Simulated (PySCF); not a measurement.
Someone meant to run CASSCF(6,7)/STO-3G in PySCF on C3H12BeGeSi (SMILES C[Si](C)(C)[Be][GeH3]), singlet, at a GFN2-xTB geometry (such geometries of metal compounds can be far from the true shape).

Here is a job for PySCF.
```python
from pyscf import gto, scf, mcscf
import numpy

mol = gto.M(
    atom='''
Be   -0.39835649    0.17841689    0.02273242
Si    1.61426038   -0.70886883   -0.04968647
C     1.74115289   -2.45886914    0.73310311
C     2.96989562    0.30861716    0.85492485
C     2.30824218   -0.93834674   -1.82661132
H     2.74980208   -2.85853723    0.66895527
H     1.46399031   -2.44219540    1.78347013
H     1.08010205   -3.16274378    0.23510129
H     2.73785158    0.42490493    1.90992567
H     3.06291244    1.30512214    0.43220134
H     3.94513196   -0.16623581    0.78660108
H     2.38423941    0.01281295   -2.34617484
H     1.66546596   -1.58151053   -2.42128934
H     3.29883739   -1.38539099   -1.81958544
Ge   -2.38415952    1.04841663    0.07864622
H    -3.49981436    0.32900780    0.79084214
H    -2.59703826    2.40070790    0.70744058
H    -3.12033908    1.31681403   -1.20798578
''',
    basis='sto-3g',
    verbose=4,
)

mf = scf.RHF(mol)
mf.kernel()
mc = mcscf.CASSCF(mf, 60, 6)
mc.fix_spin_(ss=0.0)
mc.kernel()
occ = numpy.linalg.eigvalsh(mc.fcisolver.make_rdm1(mc.ci, mc.ncas, mc.nelecas))[::-1]
ss = mc.fcisolver.spin_square(mc.ci, mc.ncas, mc.nelecas)[0]
print('natural occupations', occ.round(4), ' <S^2>', round(ss, 4))
```

Output, abridged:

```
basis = sto-3g
ecp = {}

******** <class 'pyscf.scf.hf.RHF'> ********
method = RHF
initial guess = minao
damping factor = 0
level_shift factor = 0
DIIS = <class 'pyscf.scf.diis.CDIIS'>
diis_start_cycle = 1
diis_space = 8
diis_damp = 0
SCF conv_tol = 1e-09
SCF conv_tol_grad = None
SCF max_cycles = 50
direct_scf = True
direct_scf_tol = 1e-13
Set gradient conv threshold to 3.16228e-05
Initial guess from minao.
init E= -2468.50603602032
  HOMO = -0.344932458075185  LUMO = -0.0551905122983361  gap/eV = 7.88428
cycle= 1 E= -2470.97223150252  delta_E= -2.47  |g|= 0.481  |ddm|= 4.59
  HOMO = -0.260192567485474  LUMO = 0.179874268667491  gap/eV = 11.97483
cycle= 2 E= -2471.07919677753  delta_E= -0.107  |g|= 0.0857  |ddm|= 1.09
  HOMO = -0.296676205606717  LUMO = 0.178145632658536  gap/eV = 12.92056
cycle= 3 E= -2471.08391778952  delta_E= -0.00472  |g|= 0.0258  |ddm|= 0.213
  HOMO = -0.304398291519215  LUMO = 0.17434889653824  gap/eV = 13.02737
cycle= 4 E= -2471.08442258271  delta_E= -0.000505  |g|= 0.00428  |ddm|= 0.088
  HOMO = -0.304146682130709  LUMO = 0.1744559267541  gap/eV = 13.02344
cycle= 5 E= -2471.08443481217  delta_E= -1.22e-05  |g|= 0.0012  |ddm|= 0.0114
  HOMO = -0.304151931206576  LUMO = 0.174261243158942  gap/eV = 13.01829
cycle= 6 E= -2471.08443605012  delta_E= -1.24e-06  |g|= 0.000172  |ddm|= 0.0042
  HOMO = -0.304218216821347  LUMO = 0.174214111442486  gap/eV = 13.01881
cycle= 7 E= -2471.08443607772  delta_E= -2.76e-08  |g|= 2.68e-05  |ddm|= 0.000642
  HOMO = -0.304213116593136  LUMO = 0.174210277580361  gap/eV = 13.01856
cycle= 8 E= -2471.08443607833  delta_E= -6.09e-10  |g|= 3.61e-06  |ddm|= 9.66e-05
  HOMO = -0.304212163024637  LUMO = 0.174210928071055  gap/eV = 13.01856
Extra cycle  E= -2471.08443607833  delta_E= -4.55e-13  |g|= 1.26e-06  |ddm|= 7.55e-06
converged SCF energy = -2471.08443607833
Traceback (most recent call last):
  File "input.py", line 33, in <module>
  File "site-packages/pyscf/mcscf/mc1step.py", line 870, in kernel
  File "site-packages/pyscf/mcscf/casci.py", line 878, in check_sanity
AssertionError
```

Problem. What went wrong, and how is it mended?

Solution. The active space reaches past the basis. The run stops with an error: `AssertionError`. Mend: 7 orbitals.
```diff
 mf.kernel()
-mc = mcscf.CASSCF(mf, 60, 6)
+mc = mcscf.CASSCF(mf, 7, 6)
 mc.fix_spin_(ss=0.0)
```
The mended run converges to -2471.12562 Eh.
